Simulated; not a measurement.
Pa+, 90 electrons, occupied as [Rn] 5f2 7s2. Method: Dirac Kohn-Sham, BLYP, spin-unpolarised, spherical densities, finite nucleus; open shells fill j = l - 1/2 first; Fermi nuclear charge, rms radius 5.6995 fm; computed with a radial shooting solver on a logarithmic mesh with Libxc functionals.

Radial electron density D(r) = 4 pi r^2 rho(r):

```
   r/bohr * D(r) (the largest magnitude, 174, reaches the edge; | marks zero)
 0.001427 |          *
 0.001674 |            *
 0.001949 |               *
 0.002288 |                  *
 0.002684 |                     *
  0.00315 |                         *
 0.003697 |                             *
 0.004338 |                                 *
  0.00505 |                                    *
 0.005927 |                                       *
 0.006955 |                                          *
 0.008162 |                                           *
 0.009578 |                                           *
  0.01115 |                                          *
  0.01309 |                                         *
  0.01536 |                                       *
  0.01802 |                                      *
  0.02115 |                                       *
  0.02462 |                                         *
  0.02889 |                                              *
   0.0339 |                                                   *
  0.03978 |                                                      *
  0.04669 |                                                      *
  0.05435 |                                                   *
  0.06378 |                                              *
  0.07485 |                                            *
  0.08784 |                                              *
   0.1031 |                                                  *
    0.121 |                                                     *
   0.1408 |                                                 *
   0.1653 |                                        *
   0.1939 |                                 *
   0.2276 |                                *
   0.2671 |                                    *
   0.3109 |                                     *
   0.3648 |                               *
   0.4282 |                      *
   0.5024 |               *
   0.5896 |            *
   0.6864 |           *
   0.8055 |         *
   0.9453 |       *
    1.109 |    *
    1.302 |   *
    1.515 |  *
    1.778 | *
    2.087 |*
    2.449 |*
    2.874 |*
    3.373 *
    3.926 *
    4.608 *
    5.407 *
    6.345 *
    7.446 *
    8.669 *
    10.17 *
```

D(r) has 4 maxima, at r = 0.00898, 0.0428, 0.119, 0.296 bohr, and minima at 0.0183, 0.0755, 0.212 bohr, inside which lie 2.06, 10.91, 30.10 electrons.

Timing: the run behind this took 0.16 s of wall time on one thread (processor not recorded).
